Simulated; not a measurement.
## Molecular dynamics of SiH₁₀C₂₀F₂

input.yaml

```yaml
crystal:
  lattice:
    - [5.048742, 0.0, 0.0]
    - [0.0, 5.048742, 0.0]
    - [0.0, 0.0, 17.835561]
  atoms:
    - { symbol: H, position: [0.4277868, 0.0, 0.0560678] }
    - { symbol: H, position: [0.0722132, 0.0, 0.0560678] }
    - { symbol: H, position: [0.9277868, 0.0, 0.0560678] }
    - { symbol: H, position: [0.5722132, 0.0, 0.0560678] }
    - { symbol: H, position: [0.4277868, 0.5, 0.0560678] }
    - { symbol: H, position: [0.0722132, 0.5, 0.0560678] }
    - { symbol: H, position: [0.9277868, 0.5, 0.0560678] }
    - { symbol: H, position: [0.5722132, 0.5, 0.0560678] }
    - { symbol: C, position: [0.25, 0.0, 0.091654] }
    - { symbol: C, position: [0.75, 0.0, 0.091654] }
    - { symbol: C, position: [0.25, 0.5, 0.091654] }
    - { symbol: C, position: [0.75, 0.5, 0.091654] }
    - { symbol: C, position: [0.25, 0.25, 0.1416945] }
    - { symbol: C, position: [0.75, 0.25, 0.1416945] }
    - { symbol: C, position: [0.25, 0.75, 0.1416945] }
    - { symbol: C, position: [0.75, 0.75, 0.1416945] }
    - { symbol: C, position: [0.0, 0.25, 0.1917349] }
    - { symbol: C, position: [0.5, 0.25, 0.1917349] }
    - { symbol: C, position: [0.0, 0.75, 0.1917349] }
    - { symbol: C, position: [0.5, 0.75, 0.1917349] }
    - { symbol: C, position: [0.0, 0.0, 0.2417754] }
    - { symbol: C, position: [0.5, 0.0, 0.2417754] }
    - { symbol: C, position: [0.0, 0.5, 0.2417754] }
    - { symbol: C, position: [0.5, 0.5, 0.2417754] }
    - { symbol: C, position: [0.25, 0.0969069, 0.2895732] }
    - { symbol: C, position: [0.75, 0.0969069, 0.2895732] }
    - { symbol: C, position: [0.25, 0.4030931, 0.2693888] }
    - { symbol: C, position: [0.75, 0.4030931, 0.2693888] }
    - { symbol: H, position: [0.25, 0.4791182, 0.3271868] }
    - { symbol: H, position: [0.75, 0.4791182, 0.3271868] }
    - { symbol: Si, position: [0.2477951, 0.2567723, 0.4900711] }
    - { symbol: F, position: [0.0155219, 0.1591768, 0.5435598] }
    - { symbol: F, position: [0.4800683, 0.3543679, 0.5435598] }
basis:
  ecutwfc: 420.0
kpoints:
  mp_grid: { grid: [2, 2, 1] }
hamiltonian:
  xc: pbesol
  pseudopotentials: { kind: paw, paw: { folder: soft_1 } }
scf:
  occupations: { method: fermi_dirac, width: 0.02 }
  lower_state_search: "off"
md:
  timestep: 0.5
  n_steps: 200
  ensemble: nve
  initial_velocities: zero
  seed: 824754
  initial_site_velocities:
    - { site: 30, velocity: [0.006947, 0.0, -0.008279] }
    - { site: 31, velocity: [0.006947, 0.0, -0.008279] }
    - { site: 32, velocity: [0.006947, 0.0, -0.008279] }
  constraints: [{ sites: [0, 1, 2, 3, 4, 5, 6, 7, 8, 9, 10, 11, 12, 13, 14, 15] }]
```

Run as:

```bash
$ dft run input.yaml --threads 1 --pin off --max-ram 3072MiB --backend cpu --events-out ev --progress --plain --runs-dir out
```

It starts from an unrelaxed structure (largest force component 10.33 eV/Å).

Output, in part (step lines):

```
md step     0: t =     0.00 fs  T =   182.0 K  F+E_penalty+E_count = -7289.43980244 eV  E_kin = 0.399985 eV  conserved = -7289.03981781 eV  (28 SCF iters)
md step     1: t =     0.50 fs  T =   203.6 K  F+E_penalty+E_count = -7289.48735577 eV  E_kin = 0.447426 eV  conserved = -7289.03993025 eV  (11 SCF iters)
md step     2: t =     1.00 fs  T =   267.0 K  F+E_penalty+E_count = -7289.62705664 eV  E_kin = 0.586796 eV  conserved = -7289.04026063 eV  (13 SCF iters)
md step     3: t =     1.50 fs  T =   369.9 K  F+E_penalty+E_count = -7289.85363916 eV  E_kin = 0.812848 eV  conserved = -7289.04079134 eV  (14 SCF iters)
md step     4: t =     2.00 fs  T =   508.4 K  F+E_penalty+E_count = -7290.15865835 eV  E_kin = 1.117160 eV  conserved = -7289.04149787 eV  (14 SCF iters)
md step     5: t =     2.50 fs  T =   677.4 K  F+E_penalty+E_count = -7290.53090761 eV  E_kin = 1.488556 eV  conserved = -7289.04235153 eV  (5 SCF iters)
md step     6: t =     3.00 fs  T =   870.8 K  F+E_penalty+E_count = -7290.95688766 eV  E_kin = 1.913564 eV  conserved = -7289.04332358 eV  (6 SCF iters)
md step     7: t =     3.50 fs  T =  1081.7 K  F+E_penalty+E_count = -7291.42128539 eV  E_kin = 2.376901 eV  conserved = -7289.04438485 eV  (6 SCF iters)
[... lines left out ...]
```

The steps, from the saved trajectory:

```csv
time (fs),T (K),potential energy less start (eV),conserved less start (meV/atom)
0.0,182,0.000,0.00
3.0,871,-1.517,-0.11
6.0,2124,-4.278,-0.31
9.0,2441,-4.975,-0.34
12.0,1565,-3.044,-0.16
15.0,747,-1.243,-0.05
18.0,886,-1.550,-0.09
21.0,1677,-3.294,-0.23
24.0,2097,-4.218,-0.30
27.0,1664,-3.263,-0.20
30.0,1051,-1.913,-0.12
33.0,911,-1.605,-0.12
36.0,1248,-2.348,-0.17
39.0,1657,-3.250,-0.22
42.0,1683,-3.305,-0.22
45.0,1362,-2.597,-0.16
48.0,1104,-2.030,-0.13
51.0,1198,-2.237,-0.14
54.0,1551,-3.014,-0.19
57.0,1756,-3.467,-0.23
60.0,1590,-3.101,-0.20
63.0,1277,-2.412,-0.17
66.0,1132,-2.092,-0.16
69.0,1248,-2.347,-0.16
72.0,1587,-3.094,-0.22
75.0,1715,-3.375,-0.21
78.0,1584,-3.086,-0.19
81.0,1342,-2.555,-0.17
84.0,1186,-2.211,-0.13
87.0,1360,-2.594,-0.18
90.0,1545,-3.002,-0.21
93.0,1476,-2.850,-0.19
96.0,1295,-2.451,-0.17
99.0,1186,-2.212,-0.16
```

All steps were run. The conserved energy stayed within 0.37 meV per atom of its start (net change -0.15 meV per atom), so the integration is sound. A run of 0.1 ps of so small a system gives no equilibrium averages. Limits of this set-up: coarse k mesh, thin slab, slab without dipole correction, PAW files made for another functional.

Mean squared displacements from the first frame to the last: H 0.05 Å², C 0.02 Å², Si 1.12 Å², F 1.04 Å².

Last frame:

```xyz
33
Lattice="5.0487 0.0000 0.0000 0.0000 5.0487 0.0000 0.0000 0.0000 17.8356" Properties=species:S:1:pos:R:3
H 2.160 0.000 1.000
H 0.365 0.000 1.000
H 4.684 0.000 1.000
H 2.889 0.000 1.000
H 2.160 2.524 1.000
H 0.365 2.524 1.000
H 4.684 2.524 1.000
H 2.889 2.524 1.000
C 1.262 0.000 1.635
C 3.787 0.000 1.635
C 1.262 2.524 1.635
C 3.787 2.524 1.635
C 1.262 1.262 2.527
C 3.787 1.262 2.527
C 1.262 3.787 2.527
C 3.787 3.787 2.527
C 0.012 1.379 3.421
C 2.533 1.347 3.465
C -0.013 3.613 3.528
C 2.532 3.713 3.467
C -0.024 0.187 4.247
C 2.540 0.159 4.365
C -0.007 2.521 4.409
C 2.537 2.585 4.365
C 1.230 0.429 4.976
C 3.797 0.439 5.000
C 1.282 2.111 5.118
C 3.765 2.081 5.155
H 1.287 2.181 6.239
H 3.779 2.135 6.242
Si 1.981 1.143 7.992
F 0.822 0.574 9.002
F 3.111 1.823 8.980
```

Time of the run: 22 min on 1 thread of Arm Neoverse V1 (shared host), peak memory 0.72 GiB.
